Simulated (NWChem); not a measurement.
System: CH₃BO; SMILES of its parts B.[C-]#[O+]

Input file for NWChem:

```
start job
memory heap 200 mb stack 900 mb global 1100 mb
geometry units angstroms noautosym nocenter noautoz
  B      0.000000     0.000000    -1.333646
  H     -0.258965    -1.152049    -1.641191
  H     -0.868221     0.800295    -1.641191
  H      1.127186     0.351754    -1.641191
  O      0.000000     0.000000     1.317546
  C      0.000000     0.000000     0.185630
end
basis spherical
  * library 6-31g*
end
dft
  xc hfexch
  iterations 150
  mulliken
end
task dft energy
esp
  recalculate
  probe 0.07
  range 0.3
  factor 1.0
  spacing 0.02
end
task esp
```

Output (shortened):

```
             Northwest Computational Chemistry Package (NWChem) 7.3.0
             --------------------------------------------------------

                             Geometry "geometry" -> ""
                             -------------------------

 Output coordinates in angstroms (scale by  1.889725989 to convert to a.u.)

  No.       Tag          Charge          X              Y              Z
 ---- ---------------- ---------- -------------- -------------- --------------
    1 B                    5.0000     0.00000000     0.00000000    -1.33364600
    2 H                    1.0000    -0.25896500    -1.15204900    -1.64119100
    3 H                    1.0000    -0.86822100     0.80029500    -1.64119100
    4 H                    1.0000     1.12718600     0.35175400    -1.64119100
    5 O                    8.0000     0.00000000     0.00000000     1.31754600
    6 C                    6.0000     0.00000000     0.00000000     0.18563000

 Effective nuclear repulsion energy (a.u.)      56.5206871589

  xc_inp: hfexch multiplicative factor not found.

                                 NWChem DFT Module
                                 -----------------

 Summary of "ao basis" -> "ao basis" (spherical)
 ------------------------------------------------------------------------------
       Tag                 Description            Shells   Functions and Types
 ---------------- ------------------------------  ------  ---------------------
 B                           6-31g*                  6       14   3s2p1d
 H                           6-31g*                  2        2   2s
 O                           6-31g*                  6       14   3s2p1d
 C                           6-31g*                  6       14   3s2p1d

            General Information
            -------------------
          SCF calculation type: DFT
          Wavefunction type:  closed shell.
          No. of atoms     :     6
          No. of electrons :    22
           Alpha electrons :    11
            Beta electrons :    11
          Charge           :     0
          Spin multiplicity:     1
          Use of symmetry is: off; symmetry adaption is: off
          Maximum number of iterations: 150
          AO basis - number of functions:    48
                     number of shells:    24
          Convergence on energy requested:  1.00D-06
          Convergence on density requested:  1.00D-05
          Convergence on gradient requested:  5.00D-04

              XC Information
              --------------
                     Hartree-Fock (Exact) Exchange  1.000

      Superposition of Atomic Density Guess
      -------------------------------------

 Sum of atomic energies:        -138.43539249

      Non-variational initial energy
      ------------------------------

 Total energy =    -139.707728
 1-e energy   =    -299.036456
 2-e energy   =     102.808042
 HOMO         =      -0.407029
 LUMO         =       0.025756

     ---------------------------------------------
      Total Density - Mulliken Population Analysis
     ---------------------------------------------

    Atom       Charge   Shell Charges
 -----------   ------   -------------------------------------------------------
    1 B    5     5.58   2.00  0.63  1.59  0.54  0.78  0.04
    2 H    1     0.97   0.47  0.50
    3 H    1     0.97   0.47  0.50
    4 H    1     0.97   0.47  0.50
    5 O    8     8.51   2.00  0.95  2.95  0.90  1.68  0.02
    6 C    6     5.00   2.00  0.75  1.29  0.54  0.36  0.06

   convergence    iter        energy       DeltaE   RMS-Dens  Diis-err
 ---------------- ----- ----------------- --------- --------- ---------
 d= 0,ls=0.0,diis     1   -139.0727764070 -1.96D+02  1.10D-02  5.01D-01
 d= 0,ls=0.0,diis     2   -139.1149719625 -4.22D-02  4.37D-03  2.17D-01
 d= 0,ls=0.0,diis     3   -139.1355943995 -2.06D-02  1.23D-03  9.41D-03
 d= 0,ls=0.0,diis     4   -139.1367865248 -1.19D-03  4.91D-04  5.70D-04
 d= 0,ls=0.0,diis     5   -139.1368904301 -1.04D-04  1.24D-04  1.43D-05
  Resetting Diis
 d= 0,ls=0.0,diis     6   -139.1368954406 -5.01D-06  3.04D-05  6.52D-07
 d= 0,ls=0.0,diis     7   -139.1368956545 -2.14D-07  5.17D-06  2.94D-08

         Total DFT energy =     -139.136895654545
      One electron energy =     -299.577978322301
           Coulomb energy =      122.200877976078
    Exchange-Corr. energy =      -18.280482467202
 Nuclear repulsion energy =       56.520687158879

 Numeric. integr. density =        0.000000000000

                       DFT Final Molecular Orbital Analysis
                       ------------------------------------

 Vector    9  Occ=2.000000D+00  E=-5.554958D-01
              MO Center=  4.5D-07,  1.3D-07, -1.4D+00, r^2= 1.8D+00
   Bfn.  Coefficient  Atom+Function         Bfn.  Coefficient  Atom+Function
  ----- ------------  ---------------      ----- ------------  ---------------
    40      0.298400  6 C  s                  5      0.265801  1 B  pz
    39     -0.263870  6 C  pz                36      0.191677  6 C  s
     6     -0.190228  1 B  s                  2     -0.171034  1 B  s
    15     -0.153006  2 H  s                 16     -0.153386  2 H  s
    17     -0.153006  3 H  s                 18     -0.153386  3 H  s

 Vector   10  Occ=2.000000D+00  E=-4.675805D-01
              MO Center= -3.2D-01, -6.9D-02, -1.3D+00, r^2= 2.0D+00
   Bfn.  Coefficient  Atom+Function         Bfn.  Coefficient  Atom+Function
  ----- ------------  ---------------      ----- ------------  ---------------
     4      0.348338  1 B  py                18      0.255474  3 H  s
    16     -0.242776  2 H  s                 17      0.226324  3 H  s
    15     -0.215074  2 H  s                  8      0.149897  1 B  py
    24     -0.146912  5 O  py                 3     -0.125814  1 B  px
    28     -0.124153  5 O  py                 7     -0.054140  1 B  px

 Vector   11  Occ=2.000000D+00  E=-4.675805D-01
              MO Center=  3.2D-01,  6.9D-02, -1.3D+00, r^2= 2.0D+00
   Bfn.  Coefficient  Atom+Function         Bfn.  Coefficient  Atom+Function
  ----- ------------  ---------------      ----- ------------  ---------------
     3      0.348338  1 B  px                20      0.287665  4 H  s
    19      0.254841  4 H  s                 16     -0.154830  2 H  s
     7      0.149897  1 B  px                23     -0.146912  5 O  px
    15     -0.137163  2 H  s                 18     -0.132835  3 H  s
     4      0.125814  1 B  py                27     -0.124153  5 O  px

 Vector   12  Occ=0.000000D+00  E= 1.059776D-01
              MO Center= -6.2D-02,  9.2D-03,  8.3D-02, r^2= 2.1D+00
   Bfn.  Coefficient  Atom+Function         Bfn.  Coefficient  Atom+Function
  ----- ------------  ---------------      ----- ------------  ---------------
    42      0.532130  6 C  py                18     -0.461781  3 H  s
    38      0.418307  6 C  py                28     -0.387015  5 O  py
    16      0.354139  2 H  s                 41     -0.309739  6 C  px
    24     -0.297025  5 O  py                37     -0.243485  6 C  px
    27      0.225271  5 O  px                 8      0.194199  1 B  py

 Vector   13  Occ=0.000000D+00  E= 1.059776D-01
              MO Center=  6.2D-02, -9.2D-03,  8.3D-02, r^2= 2.1D+00
   Bfn.  Coefficient  Atom+Function         Bfn.  Coefficient  Atom+Function
  ----- ------------  ---------------      ----- ------------  ---------------
    41      0.532130  6 C  px                20     -0.471072  4 H  s
    37      0.418307  6 C  px                27     -0.387015  5 O  px
    16      0.328756  2 H  s                 42      0.309739  6 C  py
    23     -0.297025  5 O  px                38      0.243485  6 C  py
    28     -0.225271  5 O  py                 7      0.194199  1 B  px

 Vector   14  Occ=0.000000D+00  E= 2.702656D-01
              MO Center= -1.5D-07, -5.4D-08, -8.6D-01, r^2= 4.4D+00
   Bfn.  Coefficient  Atom+Function         Bfn.  Coefficient  Atom+Function
  ----- ------------  ---------------      ----- ------------  ---------------
    43      1.955216  6 C  pz                 9      1.707616  1 B  pz
    26     -1.503651  5 O  s                  6      0.702197  1 B  s
    16      0.539847  2 H  s                 18      0.539847  3 H  s
    20      0.539846  4 H  s                 29      0.457817  5 O  pz
    40     -0.346711  6 C  s                  2     -0.275359  1 B  s

     ---------------------------------------------
      Total Density - Mulliken Population Analysis
     ---------------------------------------------

    Atom       Charge   Shell Charges
 -----------   ------   -------------------------------------------------------
    1 B    5     5.19   2.00  0.51  1.62  0.40  0.60  0.06
    2 H    1     1.03   0.49  0.53
    3 H    1     1.03   0.49  0.53
    4 H    1     1.03   0.49  0.53
    5 O    8     8.31   2.00  0.93  2.82  0.94  1.59  0.04
    6 C    6     5.42   2.00  0.80  1.61  0.54  0.38  0.09

     -------------------------------------------
      Total Density - Lowdin Population Analysis
     -------------------------------------------

    Atom       Charge   Shell Charges
 -----------   ------   -------------------------------------------------------
    1 B    5     5.62   1.98  0.41  1.49  0.40  1.21  0.12
    2 H    1     0.95   0.47  0.48
    3 H    1     0.95   0.47  0.48
    4 H    1     0.95   0.47  0.48
    5 O    8     8.01   1.99  0.85  2.66  0.67  1.77  0.06
    6 C    6     5.52   1.99  0.62  1.44  0.44  0.85  0.17

     Multipole analysis of the density
     ---------------------------------

     L   x y z        total         alpha         beta         nuclear
     -   - - -        -----         -----         ----         -------
     0   0 0 0     -0.000000    -11.000000    -11.000000     22.000000

     1   1 0 0      0.000000      0.000000      0.000000      0.000000
     1   0 1 0      0.000000      0.000000      0.000000     -0.000000
     1   0 0 1      0.719789      0.300987      0.300987      0.117815

     2   2 0 0    -14.184696    -10.826644    -10.826644      7.468591
     2   1 1 0      0.000000      0.000001      0.000001     -0.000001
     2   1 0 1     -0.000000     -0.000000     -0.000000      0.000000
     2   0 2 0    -14.184696    -10.826645    -10.826645      7.468595
     2   0 1 1     -0.000000     -0.000000     -0.000000      0.000000
     2   0 0 2    -17.935391    -64.440167    -64.440167    110.944943

                     NWChem Electrostatic Potential Fit Module
                     -----------------------------------------

 Atom parameters

 Number of atoms is                                    6
 Number of basis functions is                         48

 Grid parameters

 Maximum number of grid points is                  29664
 Number of grid points is                          29663
 Grid range                                     0.300000 nm
 Grid spacing                                   0.020000 nm
 Probe radius                                   0.070000 nm
 Atom radius factor                             1.000000

 Atomic radii

    1    0.100000
    5    0.158000
    6    0.147000
    8    0.136000
 FASTESP  F
  using M.O. file = ./job.movecs

    Atom              Coordinates                           Charge

                                                  ESP

    1 B     0.000000    0.000000   -0.133365   -0.148425
    2 H    -0.025897   -0.115205   -0.164119   -0.079211
    3 H    -0.086822    0.080030   -0.164119   -0.079683
    4 H     0.112719    0.035175   -0.164119   -0.079790
    5 O     0.000000    0.000000    0.131755   -0.267206
    6 C     0.000000    0.000000    0.018563    0.654315
                                            ------------
                                                0.000000

 Dipole moment                                  0.678558

 Quadrupole moment Qxx                          3.988785
                   Qyy                          3.996476
                   Qzz                         -7.985261

 RMS deviation kJ/mol                           0.063980

 RRMS %                                        24.588733
```

Level: Hartree-Fock/6-31G* (spherical d). Geometry: optimised at PBE0/def2-SVP.
